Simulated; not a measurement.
```yaml
crystal:
  periodic: [false, false, false]
  atoms:
    - {symbol: N, position_ang: [0.618172, 1.794712, 0.655327]}
    - {symbol: Si, position_ang: [0.719621, 0.129117, 0.374877]}
    - {symbol: F, position_ang: [1.993590, -0.583325, 1.031130]}
    - {symbol: C, position_ang: [-0.844756, -0.827186, 0.491053]}
    - {symbol: Ge, position_ang: [-0.231965, -0.798468, -1.476535]}
    - {symbol: H, position_ang: [0.252600, 2.156540, 1.521948]}
    - {symbol: H, position_ang: [1.234394, 2.447714, 0.200962]}
    - {symbol: H, position_ang: [-0.812629, -1.826547, 0.920173]}
    - {symbol: H, position_ang: [-1.781537, -0.318709, 0.705242]}
    - {symbol: H, position_ang: [-1.176742, -0.030059, -2.405198]}
    - {symbol: H, position_ang: [0.094553, -2.200792, -1.998178]}
basis:
  gaussian: {orbitals: aug-cc-pVTZ}
hamiltonian: {xc: {name: PBE0}, dispersion: d4, pseudopotentials: {relativity: none}}
scf: {lower_state_search: off}
output: {forces: true}
```

```sh
$ dft run in.yaml --threads 4 --pin off --events-out ev --progress --plain --max-ram 10444MiB
```

Shortened log:

```
Functional definition: PBE0
1852 factors; their error is unknown
mean field evaluation 1: about -69711.8698 eV, gradient 8.6e1 eV
mean field evaluation 2: about -69693.6665 eV, gradient 1.1e2 eV
mean field evaluation 4: about -69726.2621 eV, gradient 7.2e0 eV
mean field evaluation 8: about -69726.3729 eV, gradient 1.5e-1 eV
mean field evaluation 16: about -69726.6472 eV, gradient 1.5e-4 eV
mean field -69726.64724367 eV, -2562.4070237857 hartree, gradient 5.3e-6 eV, S^2 0.000000; 0 other end points of the search recorded, 0 dependent functions left out
reference -69726.64729950 eV, -2562.4070258375 hartree; 37, 37 occupied and 348, 348 virtual orbitals, 1852 factors
Total energy: -69726.86786131 eV, -2562.4151313347 hartree
Atom 0 at     0.618172     1.794712     0.655327 Å, force     0.002060     0.219431     0.041416 eV/Å
Atom 1 at     0.719621     0.129117     0.374877 Å, force    -0.140518     0.029128    -0.127722 eV/Å
Atom 2 at     1.993590    -0.583325     1.031130 Å, force     0.255845    -0.144404     0.136747 eV/Å
Atom 3 at    -0.844756    -0.827186     0.491053 Å, force    -0.110950    -0.076849     0.010393 eV/Å
Atom 4 at    -0.231965    -0.798468    -1.476535 Å, force    -0.052100    -0.049355    -0.073360 eV/Å
Atom 5 at     0.252600     2.156540     1.521948 Å, force     0.013047    -0.003262    -0.024001 eV/Å
Atom 6 at     1.234394     2.447714     0.200962 Å, force    -0.018277    -0.010349     0.020453 eV/Å
Atom 7 at    -0.812629    -1.826547     0.920173 Å, force     0.004971     0.024939    -0.011203 eV/Å
Atom 8 at    -1.781537    -0.318709     0.705242 Å, force     0.027130    -0.006830    -0.004794 eV/Å
Atom 9 at    -1.176742    -0.030059    -2.405198 Å, force     0.020713    -0.010942     0.020116 eV/Å
Atom 10 at     0.094553    -2.200792    -1.998178 Å, force    -0.001920     0.028493     0.011956 eV/Å
Dipole moment:    -0.153708     0.361317     0.068278 e Å
Checks for a lower state left out: stability, starts, cluster_reference, orbital_swaps, neighbouring_geometries, increment
```

Hardware: 4 threads of an Arm Neoverse V1 on a shared host. Wall time 14 s, peak host memory 1.9 GiB.
